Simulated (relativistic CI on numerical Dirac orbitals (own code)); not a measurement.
Energy levels of At²⁷⁺

These numbers are calculated, not measured: Dirac-Coulomb-Breit CI, orbitals from a KLI potential per configuration, model QED, unscaled Slater integrals (own radial code, finite nucleus).

Configurations in the expansion (outside the closed core [Ar] 3d10): 4s2 4p6 4d10 4f12, 4s2 4p6 4d10 4f11 5s, 4s2 4p6 4d10 4f10 5s2, 4s2 4p6 4d9 4f13, 4s2 4p6 4d10 4f11 5p, 4s2 4p6 4d10 4f10 5s 5p, 4s2 4p6 4d8 4f14, 4s2 4p5 4d10 4f13, 4s2 4p6 4d9 4f12 5s, 4s2 4p6 4d10 4f11 5f, 4s2 4p6 4d10 4f11 6s, 4s2 4p6 4d10 4f11 6p, 4s 4p6 4d10 4f13, 4s2 4p4 4d10 4f14, 4s2 4p5 4d9 4f14, 4p6 4d10 4f14. Levels of other configurations are missing.

The lowest level is 4s2 4p6 4d10 4f12 3H_6, with 97 % of that term; Hund's rules for 4s2 4p6 4d10 4f12 give 3H with J = 6, in agreement.

| No. | Configuration | Term | J | E (cm⁻¹) | % | Landé g | Lifetime (s) |
| --- | --- | --- | --- | --- | --- | --- | --- |
| 1 | 4s2 4p6 4d10 4f12 | 3H | 6 | 0 | 97 | 1.158 |  |
| 2 | 4s2 4p6 4d10 4f12 | 3F | 4 | 11186 | 60 | 1.137 | 1.43e+04 |
| 3 | 4s2 4p6 4d10 4f12 | 1D | 2 | 45901 | 49 | 0.947 | 2.26e+01 |
| 4 | 4s2 4p6 4d10 4f12 | 3H | 5 | 51090 | 100 | 1.029 | 2.85e-04 |
| 5 | 4s2 4p6 4d10 4f12 | 3F | 4 | 62908 | 35 | 1.017 | 6.83e-04 |
| 6 | 4s2 4p6 4d10 4f12 | 3F | 3 | 66580 | 100 | 1.079 | 3.68e-04 |
| 7 | 4s2 4p6 4d10 4f12 | 3P | 2 | 99996 | 55 | 1.129 | 4.04e-04 |
| 8 | 4s2 4p6 4d10 4f12 | 3P | 0 | 102304 | 77 |  | 5.57e-01 |
| 9 | 4s2 4p6 4d10 4f12 | 3H | 4 | 111784 | 62 | 0.884 | 1.79e-04 |
| 10 | 4s2 4p6 4d10 4f12 | 1I | 6 | 114859 | 97 | 1.001 | 6.70e-04 |
| 11 | 4s2 4p6 4d10 4f12 | 3P | 1 | 124173 | 100 | 1.497 | 5.31e-04 |
| 12 | 4s2 4p6 4d10 4f12 | 1D | 2 | 149678 | 49 | 1.078 | 1.61e-04 |
| 13 | 4s2 4p6 4d10 4f12 | 1S | 0 | 234007 | 77 |  | 6.17e-05 |
| 14 | 4f11(4I°) 5s | 5I° | 8 | 795961 | 90 | 1.234 |  |
| 15 | 4f11(4I°) 5s | 3I° | 7 | 810963 | 52 | 1.136 | 4.18e-06 |
| 16 | 4f11(4F°) 5s | 5F° | 5 | 832747 | 42 | 1.247 | 1.28e-06 |
| 17 | 4f11(2H°) 5s | 3H° | 6 | 839514 | 48 | 1.177 | 8.16e-07 |
| 18 | 4f11(2G°) 5s | 3G° | 4 | 840335 | 23 | 1.017 | 8.04e-07 |
| 19 | 4f11(2H°) 5s | 3H° | 5 | 846859 | 28 | 1.023 | 5.56e-07 |
| 20 | 4f11(4I°) 5s | 5I° | 7 | 850447 | 59 | 1.155 | 8.25e-06 |
| 21 | 4f11(2P°) 5s | 3P° | 2 | 853450 | 36 | 1.524 | 2.84e-07 |
| 22 | 4f11(4I°) 5s | 5I° | 6 | 855598 | 46 | 1.067 | 5.58e-06 |
| 23 | 4f11(2D°) 5s | 3D° | 1 | 858904 | 39 | 0.876 | 2.39e-07 |
| 24 | 4f11(4F°) 5s | 5F° | 4 | 877351 | 32 | 0.965 | 1.72e-06 |
| 25 | 4f11(4F°) 5s | 5F° | 3 | 879483 | 47 | 1.276 | 5.52e-07 |
| 26 | 4f11(4F°) 5s | 5F° | 5 | 879602 | 31 | 1.106 | 1.54e-06 |
| 27 | 4f11(4F°) 5s | 5F° | 2 | 883473 | 40 | 1.102 | 6.90e-07 |
| 28 | 4f11(4G°) 5s | 5G° | 6 | 885386 | 47 | 1.184 | 1.83e-05 |
| 29 | 4f11(4F°) 5s | 5F° | 4 | 888602 | 43 | 1.211 | 3.08e-06 |
| 30 | 4f11(4G°) 5s | 5G° | 5 | 890882 | 27 | 1.054 | 3.97e-06 |
| 31 | 4f11(4F°) 5s | 3F° | 3 | 895882 | 42 | 1.057 | 6.59e-07 |
| 32 | 4f11(4S°) 5s | 5S° | 2 | 896510 | 38 | 1.329 | 4.16e-07 |
| 33 | 4f11(2K°) 5s | 3K° | 8 | 897837 | 78 | 1.118 | 3.03e-04 |
| 34 | 4f11(4G°) 5s | 5G° | 4 | 899051 | 32 | 1.155 | 1.47e-06 |
| 35 | 4f11(4S°) 5s | 3S° | 1 | 900527 | 44 | 1.059 | 3.98e-07 |
| 36 | 4f11(2G°) 5s | 3G° | 3 | 901371 | 30 | 0.964 | 4.75e-07 |
| 37 | 4f11(2K°) 5s | 3K° | 7 | 903265 | 47 | 1.004 | 1.07e-06 |
| 38 | 4f11(4G°) 5s | 5G° | 5 | 904315 | 41 | 1.201 | 2.22e-06 |
| 39 | 4f11(4G°) 5s | 3G° | 4 | 914973 | 33 | 1.122 | 1.18e-06 |
| 40 | 4f11(2H°) 5s | 3H° | 6 | 919759 | 46 | 1.119 | 2.09e-06 |
| 41 | 4f11(2D°) 5s | 3D° | 3 | 920271 | 42 | 1.301 | 4.76e-07 |
| 42 | 4f11(2P°) 5s | 3P° | 0 | 921637 | 83 |  | 1.71e-07 |
| 43 | 4f11(2H°) 5s | 3H° | 5 | 924664 | 31 | 1.035 | 1.23e-06 |
| 44 | 4f11(2D°) 5s | 3D° | 2 | 924977 | 24 | 0.957 | 5.12e-07 |
| 45 | 4f11(2P°) 5s | 3P° | 1 | 925557 | 54 | 1.358 | 2.19e-07 |
| 46 | 4f11(2K°) 5s | 3K° | 6 | 925747 | 56 | 0.928 | 7.40e-07 |
| 47 | 4f11(2I°) 5s | 3I° | 7 | 926595 | 49 | 1.068 | 5.61e-07 |
| 48 | 4f11(4I°) 5s | 5I° | 4 | 931812 | 35 | 0.920 | 5.25e-06 |
| 49 | 4f11(4G°) 5s | 5G° | 2 | 933659 | 38 | 0.839 | 1.16e-06 |
| 50 | 4f11(4D°) 5s | 5D° | 4 | 934437 | 68 | 1.363 | 8.77e-06 |
| 51 | 4f11(4I°) 5s | 3I° | 5 | 935445 | 44 | 1.049 | 1.88e-06 |
| 52 | 4f11(4D°) 5s | 3D° | 2 | 935568 | 23 | 1.048 | 1.01e-06 |
| 53 | 4f11(2D°) 5s | 3D° | 1 | 935760 | 41 | 0.787 | 3.12e-07 |
| 54 | 4f11(2L°) 5s | 3L° | 9 | 937374 | 100 | 1.107 |  |
| 55 | 4f11(2H°) 5s | 3H° | 6 | 938468 | 38 | 1.085 | 6.24e-07 |
| 56 | 4f11(2I°) 5s | 3I° | 5 | 939516 | 56 | 0.936 | 3.99e-07 |
| 57 | 4f11(4G°) 5s | 3G° | 3 | 940458 | 28 | 1.019 | 9.28e-07 |
| 58 | 4f11(2L°) 5s | 3L° | 8 | 943227 | 56 | 1.004 |  |
| 59 | 4f11(4D°) 5s | 3D° | 3 | 947588 | 56 | 1.217 | 7.21e-07 |
| 60 | 4f11(2D°) 5s | 3D° | 3 | 955108 | 35 | 1.060 | 2.64e-06 |
| 61 | 4f11(4G°) 5s | 3G° | 4 | 959312 | 52 | 1.060 | 9.66e-07 |
| 62 | 4f11(2D°) 5s | 3D° | 2 | 961856 | 34 | 0.936 | 3.41e-07 |
| 63 | 4f11(4G°) 5s | 3G° | 3 | 964752 | 45 | 1.007 | 1.76e-06 |
| 64 | 4f11(2H°) 5s | 3H° | 4 | 965577 | 78 | 0.846 | 1.16e-06 |
| 65 | 4f11(4D°) 5s | 5D° | 1 | 967867 | 33 | 0.986 | 5.25e-07 |
| 66 | 4f11(2H°) 5s | 3H° | 5 | 967921 | 44 | 1.047 | 4.40e-07 |
| 67 | 4f11(2P°) 5s | 3P° | 2 | 968683 | 27 | 1.277 | 4.53e-07 |
| 68 | 4f11(2I°) 5s | 3I° | 7 | 969818 | 51 | 1.075 | 1.09e-06 |
| 69 | 4f11(2K°) 5s | 3K° | 6 | 971726 | 33 | 0.959 | 5.33e-07 |
| 70 | 4f11(2L°) 5s | 3L° | 7 | 986648 | 83 | 0.895 | 2.42e-06 |

Energies count from the lowest computed level; ° marks odd parity; lifetimes are radiative, by E1, M1, E2, M2 decay to levels of this space only; some are left blank where a channel outside the calculation adds to the decay or the decay crosses a small, uncertain gap. Percentages are summed over parent terms; the parents shown are those of the largest component, closed shells are left out there.

The mean weight of the leading LS term, summed over parents, in these 70 levels is 51 %, and that of the leading jj configuration (from the same eigenvectors) 82 %, so jj coupling describes them better and the LS labels are nominal.

At this charge transitions that keep the count of f electrons are usually good to a few per cent. Terms inside the open d or f shell come out 10 to 20 % too wide with unscaled integrals. Levels that differ in their count of f electrons can be misplaced by several ten thousand cm⁻¹, since the correlation energy of f electrons is missing or only estimated; rates across such gaps can be off by orders of magnitude.

LS names give the leading component of a level, which can be under half, so a name can repeat, a term be missing and a line seem to break the LS rules.

Cost: the run behind this took 1.8 s on one thread (processor not recorded).
